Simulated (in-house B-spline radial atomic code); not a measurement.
Ionising Fr3+ with different functionals

Computed with an all-electron radial atomic-structure program (B-spline basis): four-component Dirac-Coulomb Hamiltonian, Fermi nucleus of rms radius 5.6951 fm, spin-restricted, spherical fractional occupations for the functionals. The ionisation energy is the difference of two self-consistent energies, [Xe] 4f14 5d10 6s2 6p4 → [Xe] 4f14 5d10 6s2 6p3, without Breit or QED terms; ε is the level of the shell that loses the electron (mean over j). The electron is taken from both j subshells in proportion to 2j + 1, so the result is a j average, not the step between ground levels.

Hybrids are left out here: with spherical fractional occupations of an open shell their exact exchange keeps a self-interaction that integer-occupation calculations don't have.

```csv
method,rung,ΔSCF (eV),-ε(6p) (eV)
LDA VWN5,LDA,42.73,37.46
relativistic LDA,LDA,42.68,37.42
LDA PW92,LDA,42.72,37.45
LDA exchange-only,LDA,41.28,36.02
PBE,GGA,42.40,37.16
PBEsol,GGA,42.48,37.23
BLYP,GGA,?,?
RPBE,GGA,42.32,37.09
PW91,GGA,42.49,37.25
BP86,GGA,42.57,37.31
AM05,GGA,42.46,37.21
OLYP,GGA,?,?
```

Question: What does OLYP give?

Answer: ΔSCF 42.34 eV, and -ε(6p) = 37.11 eV.

Question: What does BLYP give?

Answer: ΔSCF 42.27 eV, and -ε(6p) = 37.01 eV.

Question: How do they compare with the NIST value?

Answer: NIST lists 39 eV ± 1.7 (tabulated theory, ground level to ground level). Errors run from +2.18 to +3.63 eV. The correlated functionals all miss on the same side by more than they spread, so the cause is common to them (Breit-QED terms, spin polarisation, the choice among j levels, multiplet and fine-structure energies, or a listed next ion that isn't the cheapest removal here) and closeness doesn't rank the functionals.

Timing: 12 timed runs behind this took 2.4 to 2.8 s of wall time each (median 2.5 s), on one thread (processor not recorded).
